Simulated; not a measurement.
The gradient vanishes at this geometry of TiCl3 (point group D3h).

```xyz
4

Ti    -0.0003    -0.0003    -0.0003
Cl     2.1318    -0.2602    -0.4285
Cl    -0.8995    -1.0014     1.7278
Cl    -1.2321     1.2619    -1.2990
```
Charge 0, spin multiplicity 2.

**Question.** Minimum or saddle, according to PBE0/def2-TZVP, unrestricted as run?

**Answer.** Minimum. Harmonic wavenumbers (cm⁻¹): 83, 100, 100, 366, 504, 504. No other multiplicity that converged ends lower. At this point <S²> = 0.76.
